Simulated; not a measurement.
Results of a calculation; reference values are marked as such.
Species: La+. Configuration: [Xe] 5d2. Level of theory: Dirac Kohn-Sham, exchange-only PBE, spin-unpolarised, spherical densities, point nucleus; open shells fill j = l - 1/2 first (a radial shooting solver on a logarithmic mesh with Libxc functionals).

Radial electron density D(r) = 4 pi r^2 rho(r):

```
   r/bohr * D(r) (the largest magnitude, 95.5, reaches the edge; | marks zero)
 0.001628 |  *
 0.002206 |     *
  0.00299 |        *
 0.004084 |             *
 0.005535 |                   *
 0.007502 |                           *
  0.01025 |                                   *
  0.01389 |                                         *
  0.01882 |                                           *
  0.02572 |                                        *
  0.03485 |                                     *
  0.04762 |                                           *
  0.06453 |                                                     *
  0.08746 |                                                      *
   0.1195 |                                           *
   0.1619 |                                         *
   0.2195 |                                               *
   0.2998 |                                  *
   0.4063 |                 *
   0.5507 |                  *
   0.7523 |                *
     1.02 |       *
    1.382 |    *
    1.888 |  *
    2.559 |*
    3.467 *
    4.737 *
     6.42 *
    8.701 *
    11.89 *
```

D(r) has 4 maxima, at r = 0.0177, 0.0776, 0.219, 0.606 bohr, and minima at 0.0340, 0.145, 0.447 bohr, inside which lie 2.02, 11.23, 28.96 electrons.

The calculation behind this took 0.14 s on one thread (processor not recorded).
